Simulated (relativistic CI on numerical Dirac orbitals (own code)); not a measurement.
# One change at a time: Cf66+

Base calculation: Dirac-Coulomb-Breit CI, separate exchange-only KLI orbitals for each configuration, model QED, unscaled Slater integrals.

Configuration list (outside the closed core [Ar] 3d10): 4s2 4p2, 4s2 4p 4d, 4s 4p3, 4s2 4d2, 4p4, 4s2 4p 4f, 4s 4p2 4d, 4s2 4f2, 4s 4p2 4f, 4p2 4d2, 4s2 4d 4f, 4s 4p 4d2, 4p3 4d, 4p2 4f2, 4s 4p 4d 4f, 4p3 4f, 4s 4p 4f2, 4s2 4d 5s, 4p2 4d 4f, 4s2 4p 5s, 4s2 4f 5s, 4s2 4p 5p, 4s 4p 4d 5s, 4p3 5s, 4s2 4p 5d, 4s 4p2 5s, 4s 4p 4f 5s, 4s2 4p 5f, 4p2 4d 5s, 4s2 4p 5g, 4s 4p2 5p, 4s2 5s2, 4p2 4f 5s, 4s 4p2 5d, 4s 4p2 5f, 4s2 4p 6s. Levels of other configurations are missing.

The lowest level and the first level of each name with at least 55 % of one term (blank where a level has no safe partner in the second run):

| Level | Base (eV) | Shift (eV) |
| --- | --- | --- |
| 4s2 4p2 3P_0 | 0.00 | 0.00 |
| 4s2 4p2 3P_1 | 435.07 | +0.88 |
| 4s2 4p2 1D_2 | 441.34 | +0.28 |
| 4s2 4p 4d 3F°_2 | 675.65 | +1.75 |
| 4s2 4p2 3P_2 | 881.41 | +0.87 |
| 4s2 4p2 1S_0 | 895.30 | -0.45 |
| 4s2 4p 4f 3G_3 | 1035.94 | +0.96 |
| 4s 4p3 3D°_3 | 1042.65 | +1.73 |
| 4s 4p3 3P°_0 | 1050.91 | +1.12 |
| 4s 4p3 1D°_2 | 1065.24 | -0.03 |
| 4s2 4p 4d 3P°_0 | 1139.19 | -0.37 |
| 4s2 4p 4d 3F°_4 | 1207.22 | +1.86 |
| 4p4 3P_2 | 1229.99 | +2.19 |
| 4s2 4p 4d 3D°_3 | 1233.85 | -0.92 |

At this charge energies of transitions that change n are usually good to better than 1 %, and those within a shell (Δn = 0) to a few per cent.

(1) One thing was changed in a second run, which moved the levels as shown. Which?
A. valence Slater integrals scaled by 0.9
B. QED terms removed
C. configuration mixing switched off
D. Breit term removed
E. one mean potential for all configurations
F. only the first 3 configurations

## Answers

(1) A. Valence Slater integrals scaled by 0.9. Scaling acts on the splittings between terms and on the mixing, and leaves the fine structure of pure LS terms nearly alone; in jj coupling it moves the levels of one term differently.

LS names give the leading component of a level, which can be under half, so a name can repeat, a term be missing and a line seem to break the LS rules.

Two timed runs behind this took 2.4 s of wall time each, on one thread (processor not recorded).
